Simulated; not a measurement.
Consider the hydrogenolysis of the Se–C bond: `NC(S)[SeH]` + H₂ → H₂Se + `NCS`.

Gas-phase electronic energies from the program, PBE0-D4/def2-TZVP geometries. CBS: MP2 limit from def2 TZ/QZ plus the TZ coupled-cluster correction, frozen cores. This one scheme is used for every species. DFT in def2-TZVPP. For Se outer-core shells are correlated without core-valence functions, which leaves a few kJ/mol of doubt a bond. Scalar relativity is left out up to krypton. Each species was taken in one conformer, which may not be the lowest.

```json
{"level": "revPBE-D4", "ΔE (kJ/mol)": "-36.4", "difference from CCSD(T)/CBS": "15.6"}
{"level": "BLYP-D4", "ΔE (kJ/mol)": "-41.1", "difference from CCSD(T)/CBS": "10.9"}
{"level": "B97M-V", "ΔE (kJ/mol)": "-59.1", "difference from CCSD(T)/CBS": "-7.1"}
{"level": "PBE0-D4", "ΔE (kJ/mol)": "-53.3", "difference from CCSD(T)/CBS": "-1.3"}
{"level": "r2SCAN0-D4", "ΔE (kJ/mol)": "-56.1", "difference from CCSD(T)/CBS": "-4.1"}
{"level": "CAM-B3LYP-D4", "ΔE (kJ/mol)": "-61.4", "difference from CCSD(T)/CBS": "-9.4"}
{"level": "PBE-QIDH", "ΔE (kJ/mol)": "-56.8", "difference from CCSD(T)/CBS": "-4.8"}
{"level": "PBE", "ΔE (kJ/mol)": "-51.7", "difference from CCSD(T)/CBS": "0.3"}
{"level": "BLYP", "ΔE (kJ/mol)": "-59.7", "difference from CCSD(T)/CBS": "-7.7"}
{"level": "r2SCAN", "ΔE (kJ/mol)": "-50.3", "difference from CCSD(T)/CBS": "1.7"}
{"level": "RPA@PBE/def2-TZVPP", "ΔE (kJ/mol)": "-54.6", "difference from CCSD(T)/CBS": "-2.6"}
{"level": "MP2/def2-SVP", "ΔE (kJ/mol)": "-55.1", "difference from CCSD(T)/CBS": "-3.1"}
{"level": "CCSD/def2-SVP", "ΔE (kJ/mol)": "-72.4", "difference from CCSD(T)/CBS": "-20.4"}
{"level": "MP2/def2-TZVPP", "ΔE (kJ/mol)": "-43.2", "difference from CCSD(T)/CBS": "8.8"}
{"level": "SCS-MP2/def2-QZVPP", "ΔE (kJ/mol)": "-50.8", "difference from CCSD(T)/CBS": "1.2"}
{"level": "MP2/CBS(def2)", "ΔE (kJ/mol)": "-40.6", "difference from CCSD(T)/CBS": "11.4"}
{"level": "CCSD(T)/CBS", "ΔE (kJ/mol)": "-52.0", "difference from CCSD(T)/CBS": "0"}
```

Largest T1 diagnostic among the species: 0.010.

Leaving LDA and LC-ωPBE aside and taking each functional with its dispersion term where it has one, the values, not all of them listed here, spread over 25.4 kJ/mol, from BHLYP-D4 to revPBE-D4. LDA lies +7.6 kJ/mol from PBE without D4. At CCSD(T), def2-SVP lies −13.2 kJ/mol from the extrapolated value and def2-TZVPP −2.6 kJ/mol.

CCSD(T)/CBS has its own doubt, a few kJ/mol and more with outer-core shells, so smaller differences from it don't rank the levels.

Wall times of runs on species here (2 to 9 atoms): CCSD(T)/def2-SVP single point (4 runs), 0.1 to 3.7 s each; PBE0-D4/def2-TZVPP single point (4 runs), 0.05 to 2.1 s each; CAM-B3LYP-D4/def2-TZVPP single point (4 runs), 0.1 to 2.6 s each; r2SCAN0-D4/def2-TZVPP single point (4 runs), 0.15 to 3.6 s each; PBE0-D4/def2-TZVP relaxation (4 runs), 0.15 to 21 s each; PBE0-D4/def2-TZVP vibrational analysis (4 runs), 0.15 to 91 s each. They ran on 2 to 4 threads of AMD EPYC 7R13 or Arm Neoverse V2 (where recorded). Some hosts were shared, so the times are rough. The program was a development build.
